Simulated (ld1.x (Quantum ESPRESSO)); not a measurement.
Values are calculated unless marked as measured or tabulated.
# Hardness and transferability of assorted potentials

Generated with ld1.x 7.5 (TM, RRKJ, ultrasoft, PAW), atompaw 4.2 or ONCVPSP 4.0.1. The cutoff is in Ry: for ld1.x and atompaw files where the sum of valence levels is converged to 10 mRy in a Bessel basis, for ONCV files where the hardest occupied wave has 1 mHa per electron of residual kinetic energy. The error is the largest all-electron minus pseudo excitation energy over each file’s own four to seven test configurations (ionisations up to +4, promotions, holes and added fractions of an electron), all of which were solved. The labels leave out finer settings (local radius, basis sizes, second energies), which also bear on the numbers. Spin-polarised tests are not counted. The rows are a selection from randomly drawn settings: files with unsolved tests, undetermined cutoffs or missed reference levels are left out.

A true bound ghost makes a file unfit for plane-wave use even where its test errors are small: the radial tests pick states by their node count and pass the ghost by.

```tsv
element	potential	cutoff (Ry)	largest error (meV)	bound ghosts
Sc	RRKJ, PW91, fully relativistic, rc 2.98/4.80/2.72 (spd), local s, core correction no, reference 3d1 4s1.75 4p0	21	+830	none
Mn	TM, LDA (PZ), scalar-relativistic, rc 0.80/1.45/1.95 (spd), local p, core correction yes, reference 3s2 3p6 3d5 4s0 4p0	180	+143	none
Cd	TM, PBEsol, scalar-relativistic, rc 1.90/3.50/2.75 (spd), local s, core correction yes, reference 5s2 5p0	18	-256	d
Sb	TM, PBE, scalar-relativistic, rc 1.80/2.60 (sp), local s, core correction yes, reference 5s2 5p3	25	-489	none
Pb	TM, PBE, scalar-relativistic, rc 1.80/2.45/1.75 (spd), local smoothed, core correction no, reference 5d10 6s2 6p2	55	-108	none
Fm	TM, LDA (PZ), fully relativistic, rc 2.60/3.80/2.70 (spd), local s, core correction no, reference 6d1 7s2 7p0	12	+180	none
```

Fill in the row for Zn: TM, Wu–Cohen, scalar-relativistic, rc 1.80/2.15 (sp), local smoothed, core correction no, reference 4s1.5 4p0.

cutoff 10 Ry, largest error +140 meV, bound ghosts: none.

Cost: 7 timed runs behind this took 0.84 to 2.7 s of wall time each (median 1.3 s), on one thread (processor not recorded).
